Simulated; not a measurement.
Values are calculated unless marked as measured or tabulated.
All-electron atom: neutral hafnium in [Xe] 4f14 5d2 6s2. Level of theory: Dirac Kohn-Sham, BLYP, spin-unpolarised, spherical densities, finite nucleus; open shells fill j = l - 1/2 first; Fermi nuclear charge, rms radius 5.347 fm (a radial shooting solver on a logarithmic mesh with Libxc functionals).

X-ray form factor f0, the Fourier transform of the density (f0(0) = 72):

sin(theta)/lambda (1/angstrom)  f0 (electrons)
0.05                                    70.747
0.1                                     67.783
0.15                                    64.299
0.2                                     60.793
0.25                                    57.337
0.3                                     53.956
0.4                                     47.627
0.5                                     42.115
0.6                                     37.428
0.8                                     29.988
1                                       24.516
1.25                                    19.891
1.5                                     17.012
2                                       13.475

Cost: the run behind this took 0.25 s of wall time on one thread (processor not recorded).
